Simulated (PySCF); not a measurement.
C5H8NP.
Numbering: `[CH3:1][c:2]1[cH:3][n:4]([CH3:5])[cH:6][p:7]1` (hydrogens: H8, H9, H10 on C1; H11 on C3; H12, H13, H14 on C5; H15 on C6)

Geometry (GFN2-xTB, Å), atoms numbered from 1 in this order:
```
atom  x, y, z in Å
C1     2.6548   -0.0821   -0.0169
C2     1.2189    0.3134   -0.1399
C3     0.1664   -0.4932    0.1795
N4    -1.0480    0.0817   -0.0141
C5    -2.2866   -0.5941    0.2612
C6    -0.9565    1.3421   -0.4867
P7     0.6530    1.8905   -0.7201
H8     3.1798    0.5881    0.6626
H9     2.7385   -1.0991    0.3620
H10    3.1518   -0.0277   -0.9848
H11    0.2162   -1.5007    0.5554
H12   -2.3740   -1.4967   -0.3489
H13   -3.1210    0.0667    0.0330
H14   -2.3405   -0.8799    1.3146
H15   -1.8571    1.8989   -0.6787
```

Theory: TDDFT B3LYP/def2-SVPD, vertical, gas phase, core orbitals frozen in the response (PySCF 2.14.0, density-fitted response routines). GFN2-xTB frequencies show an imaginary mode (26i cm⁻¹), so this geometry is no minimum at that level.

Transition dipole moments from the ground state, in atomic units and in the frame of the coordinates above (overall signs are arbitrary), for the states with f of 0.002 or more among the lowest 7:

```tsv
state	E (eV)	μx	μy	μz
S1	5.329	-0.186	-0.327	0.126
S2	5.398	0.013	-0.078	-0.218
S3	5.426	-0.820	-0.220	0.091
S4	5.852	0.003	0.066	0.179
S6	5.996	0.005	0.105	0.283
S7	6.057	0.386	-0.849	0.310
```

(1) Work out the oscillator strengths.

(2) Label these states by symmetry in Cs.

(3) Which bond between heavy atoms lies closest to the direction of the S7 transition dipole?

(4) What angle do the transition dipoles of S6 and S7 make?

(5) How is the summed strength of these states shared among x, y and z?

(6) What peak molar absorption coefficient would the strongest computed level give as a lone Gaussian band 0.3 eV wide at half height?

Results:

(1) f = (2/3) ΔE |μ|² with ΔE in hartree (27.2114 eV).

```csv
state,|μ|² (au),|μ| (D),f
S1,0.157,1.01,0.021
S2,0.054,0.59,0.007
S3,0.728,2.17,0.097
S4,0.036,0.48,0.005
S6,0.091,0.77,0.013
S7,0.966,2.50,0.143
```

(2) From a totally symmetric ground state, an allowed state transforms like the component of the dipole operator along its μ. Polarised normal to the mirror plane, so A″: S2, S4 and S6. Polarised in the mirror plane, so A′: S1, S3 and S7.

(3) C2–P7, at 5° from it; next N4–C6 at 27°.

(4) |cos θ| = |μa·μb| / (|μa| |μb|) = 0.00, so θ ≈ 90° (taken between 0 and 90°, since the signs are arbitrary).

(5) (2/3) Σ ΔE μα² gives 0.116 for x, 0.130 for y and 0.040 for z, 0.286 in all.

(6) ε(max) = 2.175×10⁸ f / FWHM, with the width in cm⁻¹. S7: 2.175×10⁸ × 0.1433 / 2420 ≈ 13000 L mol⁻¹ cm⁻¹.

On one thread, Arm Neoverse V1 (aarch64), no GPU, shared host with 32 logical CPUs at a one-minute load of 9.6, this took 37 s (grids of density and orbitals included) and 0.82 GiB of memory at its peak.
